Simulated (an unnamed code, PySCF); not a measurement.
C6H11O2 (SMILES CCC[CH]OC(C)=O), doublet, geometry from GFN2-xTB. Base run: PySCF with BLYP/STO-3G.

The PySCF input:
```python
from pyscf import gto, scf, dft

mol = gto.Mole()
mol.atom = '''
    C    -2.438927    0.735252   -1.202925
    C    -2.686134   -0.470060   -0.306459
    C    -1.412131   -1.320368   -0.132202
    C    -0.340238   -0.582449    0.561452
    O     0.802442   -0.329715   -0.103528
    C     1.779239    0.410222    0.470700
    C     2.961045    0.546252   -0.449126
    O     1.680083    0.887134    1.578302
    H    -3.349957    1.317697   -1.317846
    H    -2.107438    0.417022   -2.188985
    H    -1.672390    1.376205   -0.773511
    H    -3.025524   -0.134961    0.674990
    H    -3.467780   -1.097402   -0.738766
    H    -1.680835   -2.211652    0.446531
    H    -1.045588   -1.638376   -1.109364
    H    -0.449917   -0.170533    1.551609
    H     2.811662   -0.045803   -1.346432
    H     3.090221    1.593769   -0.714879
    H     3.860217    0.221596    0.069828
'''
mol.basis = 'sto-3g'
mol.charge = 0
mol.spin = 1
mol.verbose = 4
mol.build()

mf = dft.UKS(mol)
mf.xc = 'blyp'
mf.kernel()
```

The same geometry, method and basis name were run in the unnamed code and PySCF, at each program's defaults and at the settings that a row names. The base is PySCF at its defaults. Differences at the defaults can come from grids, fitting, cores and function types together.

```
code and settings                                                               ΔE vs base (mEh)  basis functions      E (Eh)  SCF cycles  dipole (D)
------------------------------------------------------------------------------  ----------------  ---------------  ----------  ----------  ----------
PySCF, defaults (exact integrals, its default grid, spherical functions)                   0.000               51  -380.51395          12        1.29
unnamed code, defaults (factorised integrals, its default grid, spherical functions)            -0.018               51  -380.51397           -           -
PySCF, density fitting with def2-universal-jkfit                                          -2.699               51  -380.51665          12        1.29
PySCF, fine grid                                                                          -0.010               51  -380.51396          12        1.29
unnamed code, high accuracy                                                                     -0.010               51  -380.51396           -           -
```

Open shells are given as the SCF converged; they aren't shown to be the lowest states, and a large step between rows can be another state.
